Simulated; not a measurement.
Reactions of `B[SiH2]C(O)F`.

Program: an electronic-structure code. Geometries: PBE0-D4/def2-TZVP. ΔE: electronic, gas phase. CCSD(T)/CBS is the MP2 limit (def2-TZVPP, def2-QZVPP) plus CCSD(T) − MP2 in def2-TZVPP, frozen cores. For Ga, Ge, Se outer-core shells are correlated without core-valence functions, which leaves a few kJ/mol of doubt a bond. Scalar relativity is left out up to krypton. Each species was taken in one conformer, which may not be the lowest.

Problem. Order these by ΔE at CCSD(T)/CBS, lowest first. (Estimate.)
A. `B[SiH2]C(O)F` + `C[SiH2]F` → `BC[SiH2]F` + `OC(F)[SiH3]`
B. `B[SiH2]C(O)F` + `C[SiH](O)F` → `B[SiH2][SiH](C)F` + `OC(O)F`
C. `B[SiH2]C(O)F` + `B/C=N/C` → `BC=NB` + `C[SiH2]C(O)F`
D. `B[SiH2]C(O)F` + `FC1C=C1` → `BC1=CC1F` + `OC(F)[SiH3]`
E. `B[SiH2]C(O)F` + `[Cl][GeH3]` → `OC(F)[SiH3]` + `[BH2][GeH2][Cl]`
F. `B[SiH2]C(O)F` + `N=C[SeH]` → `B[SiH2]C=N` + `OC(F)[SeH]`
G. `B[SiH2]C(O)F` + `CC1(C)CC1` → `BC1(C)CC1` + `C[SiH2]C(O)F`
H. `B[SiH2]C(O)F` + `[SH][GaH2]` → `OC(F)[SiH2]S` + `[BH2][GaH2]`

Solution. C (-198.8 kJ/mol), G (-81.8 kJ/mol), D (-59.9 kJ/mol), A (-35.8 kJ/mol), E (-12.8 kJ/mol), F (+1.9 kJ/mol), H (+32.1 kJ/mol), B (+113.3 kJ/mol).

Largest T1 diagnostic: 0.017, for `BC=NB`.

Wall-clock times of runs on species here (5 to 15 atoms): PBE0-D4/def2-TZVPP single point (22 runs), 1.1 to 12 s each; PBE0-D4/def2-TZVP vibrational analysis (19 runs), 14 s to 5.5 min each. They ran on 2 to 4 threads of various AMD EPYC and Arm Neoverse processors (where recorded). Some hosts were shared with other jobs. The program was a development build.
